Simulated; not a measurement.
Results of a calculation; reference values are marked as such.
In+, configuration [Ar] 3d10 4s2 4p5.5 4d10 5s2 5d0.5 (fractional occupations, a model configuration).

Code: a radial shooting solver on a logarithmic mesh with Libxc functionals. Model: Dirac Kohn-Sham, BP86, spin-unpolarised, spherical densities, finite nucleus; open shells fill j = l - 1/2 first; Fermi nuclear charge, rms radius 4.6156 fm.

Energy parts (Ry):
total: -11764.86182
kinetic: 12361.72225
electron-nucleus: -28501.48441
Hartree: 4695.92081
exchange-correlation: -321.02047

Orbitals (lengths in bohr, moments of r in powers of bohr; r(max) is where P^2 peaks; r(90%) holds 90 % of the orbital's charge):
orbital,occ.,eigenvalue (Ry),r(max),<r>,r(90%)
1s1/2,2,-2039.997,0.01921,0.02971,0.0534
2s1/2,2,-306.2586,0.1087,0.1281,0.198
2p1/2,2,-285.6952,0.08383,0.1084,0.178
2p3/2,4,-270.1875,0.08826,0.1137,0.185
3s1/2,2,-58.97051,0.3157,0.3483,0.513
3p1/2,2,-50.66825,0.3020,0.3394,0.511
3p3/2,4,-47.86722,0.3122,0.3505,0.527
3d3/2,4,-33.17657,0.2565,0.3222,0.509
3d5/2,6,-32.60273,0.2594,0.3258,0.514
4s1/2,2,-9.78194,0.7688,0.8452,1.22
4p1/2,2,-7.06060,0.7976,0.8967,1.32
4p3/2,3.5,-6.56546,0.8221,0.9265,1.36
4d3/2,4,-2.34104,0.9185,1.143,1.78
4d5/2,6,-2.27488,0.9283,1.157,1.81
5s1/2,2,-1.30565,2.048,2.374,3.48
5d3/2,0.5,-0.28067,4.676,5.559,8.40
5d5/2,0,-0.27885,4.724,5.600,8.45

The highest occupied level is 5d3/2 at -3.819 eV. Summed over all electrons, <r^2> = 55.71 bohr^2, which gives a Langevin (diamagnetic) susceptibility term of -44.1 x 10^-6 cm^3/mol. The density falls to 0.001 e/bohr^3 at r = 4.15 bohr. The electron density at the nucleus is 1.749e+05 e/bohr^3.

Time and hardware: the calculation behind this took 0.15 s on one thread (processor not recorded).
